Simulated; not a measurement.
Gas-phase electronic energies from the program, PBE0-D4/def2-TZVP geometries. CBS: MP2 limit from def2 TZ/QZ plus the TZ coupled-cluster correction, frozen cores. This one scheme is used for every species. DFT in def2-TZVPP. B3LYP here is the variant with VWN-RPA as its local correlation; programs differ in this. def2 core potentials past Kr. For Br, Sn outer-core shells are correlated without core-valence functions, which leaves a few kJ/mol of doubt a bond. Scalar relativity is left out up to krypton. Each species was taken in one conformer, which may not be the lowest.

`C[O][SnH]([OH])[Br]` + H₂ → `C[O][SnH2][Br]` + H₂O  (hydrogenolysis of the Sn–O bond)

```csv
level,ΔE (kJ/mol)
B3LYP-D4,8.0
PBE,4.9
r2SCAN,11.2
MP2/def2-TZVPP,11.2
SCS-MP2/def2-TZVPP,9.4
SCS-MP2/def2-QZVPP,11.9
HF/CBS(def2),-7.9
MP2/CBS(def2),15.4
```

**Question.** What does CCSD(T)/CBS give? (An estimate is asked.)

**Answer.** The calculation gave: +9.1 kJ/mol. The listed levels differ from it by -1.1, -4.2, 2.1, 2.1, 0.3, 2.8, -17.0, 6.3 kJ/mol.

Largest T1 diagnostic among the species: 0.012.

From PBE to PBE0 (25 % exact exchange), in def2-TZVPP and without D4, ΔE moves by −7.8 kJ/mol. The D4 term adds +5.3 kJ/mol with B3LYP and +2.9 kJ/mol with PBE0; it sums over pairs of atoms, weighted by their polarisabilities, and B3LYP, whose exchange is more repulsive, gets the larger term.

CCSD(T)/CBS has its own doubt, a few kJ/mol and more with outer-core shells, so smaller differences from it don't rank the levels.

Wall times of runs on species here (2 to 10 atoms): CCSD(T)/def2-QZVPP single point (2 runs), 0.15 to 1.4 s each on 2 threads; PBE0-D4/def2-TZVP relaxation (4 runs), 0.15 to 50 s each on 2 to 4 threads, plus one NVIDIA H100 GPU for one of the runs. They ran on AMD EPYC 7R13 or Arm Neoverse V1 (where recorded). Some hosts and some GPUs were shared, so the times are rough. The program was a development build.
